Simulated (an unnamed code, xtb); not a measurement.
## Relative energy of two isomers of C4H11Sb

Structure a is `C[CH2][Sb]([CH3])[CH3]`, a singlet and structure b is `CC[CH2][SbH][CH3]`, a singlet. Both are isolated molecules in the gas phase, relaxed with r2SCAN-D4/def2-SVP, each in the lowest conformer that the search found.

Task: Estimate which is lower in electronic energy at CCSD(T)/def2-SVP + ΔMP2/def2-TZVPP, and by roughly how much.

Result: The CCSD(T)/def2-SVP + ΔMP2/def2-TZVPP calculation puts structure a lower, by 5.6 kcal/mol.

The same difference at several levels:

```tsv
level	geometry	E(b) − E(a) (kcal/mol)	departure from the last row (kcal/mol)	job, with rough time for the two
GFN2-xTB	GFN2-xTB	−1.5	−7.1	optimisation
HF/STO-3G	GFN2-xTB	+8.5	+3.0	single point, 0.94 s
r2SCAN-D4/def2-SVP//GFN2-xTB	GFN2-xTB	+3.0	−2.6	single point, 6.2 s
r2SCAN-D4/def2-SVP	r2SCAN-D4/def2-SVP	+2.9	−2.7	optimisation, 85 s
HF/def2-SVP	r2SCAN-D4/def2-SVP	+2.2	−3.3	part of the CCSD(T) run
MP2/def2-SVP	r2SCAN-D4/def2-SVP	+2.6	−2.9	part of the CCSD(T) run
CCSD(T)/def2-SVP	r2SCAN-D4/def2-SVP	+1.7	−3.9	single point
CCSD(T)/def2-SVP + ΔMP2/def2-TZVPP	r2SCAN-D4/def2-SVP	+5.6		single point, 1.9 min
```

As drawn, b has 1 C–C, 1 Sb–H in place of 1 C–Sb, 1 C–H.

GFN2-xTB puts the two in the other order. The largest departure from CCSD(T)/def2-SVP + ΔMP2/def2-TZVPP is that of GFN2-xTB, 7.1 kcal/mol. The last row adds to CCSD(T) the change of the MP2 difference between the two basis sets, here +3.9 kcal/mol, a large step that makes the value less sure.

With harmonic frequencies from r2SCAN-D4/def2-SVP (ideal gas, rigid rotor, one conformer each, 298.15 K, 1 atm): on the last row, ΔE + ΔZPE = +5.4 kcal/mol. A mode under 50 cm⁻¹ makes harmonic enthalpies and free energies unreliable, so none is given.

The correlated steps freeze 8 core orbitals; the filled d shell of Sb is correlated, in a basis made for valence electrons. Atoms past krypton carry core potentials in the def2 sets, other sets are all-electron and non-relativistic, and no spin–orbit term is included. Programs: unnamed code, xtb 6.7.1; the last row on 2 threads of Arm Neoverse V2 on a shared host.

Wall time of the runs with 16 atoms in the input: unnamed code (12 runs), 0.46 s to 4.7 min each. They ran on 2 threads of Arm Neoverse V2. Each time covers all that its run computed. The machines were shared, and the unnamed code was a development build.
